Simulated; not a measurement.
Calculated with an electronic-structure code (gas phase, PBE0-D4/def2-TZVP geometries, no zero-point term in ΔE). CCSD(T)/CBS is the MP2 limit (def2-TZVPP, def2-QZVPP) plus CCSD(T) − MP2 in def2-TZVPP, frozen cores. DFT in def2-TZVPP. Each species was taken in one conformer, which may not be the lowest.

Consider the isomerisation: `BN[SiH2]C=C` → `C=C([SiH3])BN`.

`BN[SiH2]C=C`:

```xyz
13

B    -0.328   -2.460   -0.943
N    -0.594   -1.335   -0.157
Si   -0.318    0.338   -0.581
C     0.867    1.144    0.598
C     0.530    2.197    1.338
H     0.134   -2.309   -2.038
H    -0.563   -3.554   -0.513
H    -0.977   -1.505    0.763
H    -1.591    1.106   -0.503
H     0.201    0.325   -1.969
H     1.878    0.748    0.693
H    -0.464    2.633    1.286
H     1.224    2.673    2.025
```

`C=C([SiH3])BN`:

```xyz
13

C     0.686   -1.604   -0.802
C     0.220   -0.489   -0.224
Si    0.417   -0.282    1.618
B    -0.466    0.581   -1.129
N    -1.014    1.753   -0.615
H     1.173   -2.403   -0.248
H     0.594   -1.760   -1.876
H     1.240    0.919    1.935
H     1.065   -1.482    2.214
H    -0.906   -0.072    2.275
H    -0.534    0.402   -2.315
H    -1.016    1.995    0.362
H    -1.459    2.442   -1.196
```

```tsv
level	ΔE (kcal/mol)	difference from CCSD(T)/CBS
r2SCAN0-D4	5.5	-1.1
BHLYP-D4	7.1	0.5
ωB97X-V	6.3	-0.3
PBE-QIDH	5.8	-0.8
r2SCAN	5.0	-1.6
RPA@PBE/def2-TZVPP	6.6	0.0
HF/def2-SVP	6.8	0.2
MP2/def2-SVP	4.2	-2.4
CCSD/def2-SVP	4.5	-2.1
CCSD(T)/def2-SVP	3.9	-2.7
MP2/def2-TZVPP	6.6	0.0
SCS-MP2/def2-TZVPP	7.4	0.8
CCSD/def2-TZVPP	7.0	0.4
HF/def2-QZVPP	9.6	3.0
SCS-MP2/def2-QZVPP	7.6	1.0
CCSD/CBS(def2)	7.2	0.6
CCSD(T)/CBS	6.6	0
```

Largest T1 diagnostic among the species: 0.013.

From PBE to PBE0 (25 % exact exchange), in def2-TZVPP and without D4, ΔE moves by +1.0 kcal/mol. Leaving LDA and LC-ωPBE aside and taking each functional with its dispersion term where it has one, the values, not all of them listed here, spread over 3.7 kcal/mol, from PBE-D4 to BHLYP-D4. LDA lies −1.6 kcal/mol from PBE without D4. At CCSD(T), def2-SVP lies −2.7 kcal/mol from the extrapolated value and def2-TZVPP −0.2 kcal/mol.

CCSD(T)/CBS has its own doubt, a few kJ/mol and more with outer-core shells, so smaller differences from it don't rank the levels.

Wall-clock times of runs on species here (13 atoms): PBE-D4/def2-TZVPP single point (2 runs), 2.8 to 4.5 s each; PBE0-D4/def2-TZVPP single point (2 runs), 3.3 to 5.5 s each; r2SCAN0-D4/def2-TZVPP single point (2 runs), 5.5 to 8.5 s each; wB97X-V/def2-TZVPP single point (2 runs), 9 to 14 s each; MP2/def2-QZVPP single point (2 runs), 30 to 43 s each; PBE0-D4/def2-TZVP vibrational analysis (2 runs), 3.3 to 5 min each. They ran on 4 threads of Arm Neoverse V1 (where recorded). Some hosts were shared with other jobs. The program was a development build.
